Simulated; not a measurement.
K III, 17 electrons, occupied as [Ne] 3s2 3p4 3d1 (not the ground configuration). Calculated with a radial shooting solver on a logarithmic mesh with Libxc functionals: scalar-relativistic Kohn-Sham, r2SCAN, spin-polarised, spherical densities, finite nucleus; open shells are filled with parallel spins first; meta-GGA in the generalised Kohn-Sham scheme; Fermi nuclear charge, rms radius 3.4349 fm.

Local quantities along the radius. ELF = 1/(1 + alpha^2) is the electron localisation function; alpha = (tau - tau_W)/tau_unif compares the Pauli kinetic energy density with that of the uniform gas (summed over spins); r v_xc is r times the local exchange-correlation potential of spin up (hartree bohr, multiplicative part alone). tau is taken from the large components.

| r (bohr) | ELF | alpha | r v_xc |
|---|---|---|---|
| 0.005108 | 1.000 | 0.01336 | -0.1261 |
| 0.005852 | 1.000 | 0.01381 | -0.1386 |
| 0.006651 | 1.000 | 0.01434 | -0.1519 |
| 0.00762 | 1.000 | 0.01502 | -0.1675 |
| 0.00866 | 1.000 | 0.01581 | -0.1839 |
| 0.009922 | 1.000 | 0.01684 | -0.2032 |
| 0.01128 | 1.000 | 0.01803 | -0.2232 |
| 0.01292 | 1.000 | 0.01962 | -0.2465 |
| 0.01468 | 1.000 | 0.02149 | -0.2704 |
| 0.01682 | 0.999 | 0.02401 | -0.2979 |
| 0.01912 | 0.999 | 0.02706 | -0.3257 |
| 0.02191 | 0.999 | 0.03131 | -0.3572 |
| 0.0249 | 0.999 | 0.03663 | -0.3885 |
| 0.02852 | 0.998 | 0.04432 | -0.4231 |
| 0.03242 | 0.997 | 0.05437 | -0.4568 |
| 0.03714 | 0.995 | 0.06964 | -0.4933 |
| 0.04221 | 0.992 | 0.09070 | -0.5283 |
| 0.04798 | 0.985 | 0.1221 | -0.5640 |
| 0.05497 | 0.971 | 0.1739 | -0.6034 |
| 0.06247 | 0.941 | 0.2515 | -0.6410 |
| 0.07157 | 0.871 | 0.3843 | -0.6706 |
| 0.08135 | 0.746 | 0.5833 | -0.6536 |
| 0.0932 | 0.552 | 0.9013 | -0.5573 |
| 0.1059 | 0.376 | 1.288 | -0.5077 |
| 0.1214 | 0.267 | 1.656 | -0.5613 |
| 0.1379 | 0.246 | 1.752 | -0.6355 |
| 0.158 | 0.303 | 1.517 | -0.6678 |
| 0.1796 | 0.431 | 1.150 | -0.7626 |
| 0.2058 | 0.602 | 0.8129 | -0.8901 |
| 0.2339 | 0.733 | 0.6041 | -0.9531 |
| 0.2679 | 0.815 | 0.4767 | -0.9838 |
| 0.3045 | 0.850 | 0.4194 | -1.015 |
| 0.3489 | 0.855 | 0.4125 | -1.042 |
| 0.3965 | 0.820 | 0.4693 | -1.035 |
| 0.4543 | 0.695 | 0.6623 | -0.9182 |
| 0.5163 | 0.437 | 1.135 | -0.6199 |
| 0.5915 | 0.179 | 2.144 | -0.6250 |
| 0.6723 | 0.110 | 2.849 | -0.7596 |
| 0.7641 | 0.173 | 2.188 | -0.6627 |
| 0.8755 | 0.440 | 1.128 | -1.025 |
| 0.995 | 0.704 | 0.6486 | -1.134 |
| 1.14 | 0.815 | 0.4762 | -1.143 |
| 1.296 | 0.833 | 0.4478 | -1.162 |
| 1.484 | 0.802 | 0.4971 | -1.151 |
| 1.687 | 0.723 | 0.6188 | -1.087 |
| 1.933 | 0.568 | 0.8727 | -0.9251 |
| 2.197 | 0.360 | 1.333 | -0.6499 |
| 2.517 | 0.161 | 2.284 | -0.4601 |
| 2.86 | 0.060 | 3.957 | -0.4379 |
| 3.277 | 0.020 | 7.002 | -0.3827 |
| 3.725 | 0.007 | 11.65 | -0.3141 |
| 4.267 | 0.003 | 19.97 | -0.2426 |
| 4.85 | 0.001 | 34.95 | -0.1795 |
| 5.557 | 0.000 | 70.70 | -0.1192 |
| 6.315 | 0.000 | 157.5 | -0.07281 |
| 7.235 | 0.000 | 438.8 | -0.03740 |

On this mesh the ELF has minima near r = 0.14, 0.67 bohr, which separate the shells, and maxima near 0.35 (0.85), 1.3 (0.83).

Self-consistent cycle (total energy in hartree, residual of the potential): 1: -599.105671, 3e+00; 2: -599.787123, 2e+00; 3: -600.113523, 3e-01; 4: -600.116484, 4e-02; 5: -600.117004, 3e-03; 6: -600.117002, 9e-04; 7: -600.117003, 1e-04; 8: -600.117003, 8e-05; 9: -600.117003, 4e-05; 10: -600.117003, 1e-05; 11: -600.117003, 2e-06.

Timing: the calculation behind this took 0.18 s on one thread (processor not recorded).
